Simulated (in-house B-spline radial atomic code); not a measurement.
Inner levels of bohrium as electrons are removed. A shift is the extra binding of the orbital against the neutral atom ([Rn] 5f14 6d5 7s2). The density at the nucleus is averaged over the nuclear charge. Computed with a radial B-spline atomic code at the basis-set limit: Dirac-Hartree-Fock, average of the configuration, finite nuclei.

```csv
ion,configuration,shift of 3p1/2 (eV),shift of 3s1/2 (eV),shift of 3d3/2 (eV),radius of 3p1/2 (bohr),radius of 3s1/2 (bohr),radius of 3d3/2 (bohr),Σ<r²> (bohr²),change of density at nucleus (bohr⁻³)
Bh66+,[Kr] 4d5,3902.66,3887.87,3886.34,0.10632,0.11445,0.10889,1.2011,-19403.7
Bh67+,[Kr] 4d4,4020.32,4004.17,4003.14,0.10624,0.11437,0.10877,1.1225,-15578.1
Bh68+,[Kr] 4d3,4138.9,4121.37,4120.86,0.10615,0.11429,0.10865,1.0453,-11697.5
Bh69+,[Kr] 4d2,4258.41,4239.46,4239.51,0.10607,0.11421,0.10852,0.96942,-7761.7
Bh70+,[Kr] 4d1,?,?,?,?,?,?,?,?
Bh71+,[Ar] 3d10 4s2 4p6,4500.19,4478.32,4479.56,0.1059,0.11405,0.10826,0.82147,275.2
Bh72+,[Ar] 3d10 4s2 4p5,4620.88,4598.16,4600.92,0.1059,0.11397,0.10812,0.75003,-2772.4
Bh73+,[Ar] 3d10 4s2 4p4,4742.3,4718.71,4723.02,0.10583,0.11389,0.10799,0.67955,-5891.8
Bh74+,[Ar] 3d10 4s2 4p3,4864.45,4839.96,4845.85,0.10575,0.11382,0.10785,0.61001,-9084.1
Bh75+,[Ar] 3d10 4s2 4p2,4987.32,4961.92,4969.43,0.10567,0.11374,0.10771,0.54139,-12350
Bh76+,[Ar] 3d10 4s2 4p1,5110.91,5084.59,5093.73,0.10559,0.11366,0.10757,0.47368,-15691.7
Bh77+,[Ar] 3d10 4s2,?,?,?,?,?,?,?,?
Bh78+,[Ar] 3d10 4s1,?,?,?,?,?,?,?,?
Bh79+,[Ar] 3d10,5497.37,5459.03,5480.74,0.10533,0.11351,0.10714,0.29015,-270634
```

(1) Fill in the row of Bh70+.

(2) Fill in the row of Bh77+.

(3) Fill in the row of Bh78+.

Answers

(1) shift of 3p1/2 (eV): 4378.84; shift of 3s1/2 (eV): 4358.45; shift of 3d3/2 (eV): 4359.07; radius of 3p1/2 (bohr): 0.10599; radius of 3s1/2 (bohr): 0.11413; radius of 3d3/2 (bohr): 0.10839; Σ<r²> (bohr²): 0.89482; change of density at nucleus (bohr⁻³): -3771.

(2) shift of 3p1/2 (eV): 5235.22; shift of 3s1/2 (eV): 5207.96; shift of 3d3/2 (eV): 5218.77; radius of 3p1/2 (bohr): 0.10551; radius of 3s1/2 (bohr): 0.11357; radius of 3d3/2 (bohr): 0.10744; Σ<r²> (bohr²): 0.40686; change of density at nucleus (bohr⁻³): -19109.5.

(3) shift of 3p1/2 (eV): 5365.95; shift of 3s1/2 (eV): 5333.18; shift of 3d3/2 (eV): 5349.41; radius of 3p1/2 (bohr): 0.10542; radius of 3s1/2 (bohr): 0.11358; radius of 3d3/2 (bohr): 0.10729; Σ<r²> (bohr²): 0.34816; change of density at nucleus (bohr⁻³): -143916.

Time and hardware: 15 timed runs behind this needed 0.37 to 2.6 s of wall time each (median 0.56 s), on one thread (processor not recorded).
